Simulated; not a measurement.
Molecule: C$_{4}$H$_{5}$, net charge 0, doublet state. 
Geometry from a B3LYP-D3(BJ)/def2-TZVP optimisation:
```
C
C 1 1.3114
H 2 1.0758 1 148.84
C 1 1.4490 2 63.60 3 178.42
H 4 1.0902 1 129.72 2 114.82
C 1 1.4702 2 150.29 3 -0.61
H 6 1.0899 1 112.05 2 1.58
H 6 1.0931 7 109.08 1 122.22
H 6 1.0937 7 109.09 8 116.17
```
Charge 0, spin multiplicity 2.

Task: Give the harmonic wavenumbers at B3LYP-D3(BJ)/def2-TZVP (finite differences of forces, unscaled).

Result: 152, 316, 335, 641, 721, 922, 936, 956, 1011, 1052, 1106, 1243, 1403, 1475, 1478, 1793, 3025, 3047, 3072, 3109, 3264 cm⁻¹. Zero-point energy 44.4 kcal/mol.

Task: From these and the geometry, give the ideal-gas thermochemistry at 298.15 K and 1 atm (rigid rotor, harmonic oscillator).

Result: Point group C1, rotational symmetry number 1. Rotational constants 23.78, 6.69, 5.45 GHz. S(trans) 37.83, S(rot) 23.43, S(vib) 6.54, S(elec, spin only) 1.38, S 69.2 cal/(mol K). H(298) - H(0) 3.58 kcal/mol; G - E(el) 27.3 kcal/mol.
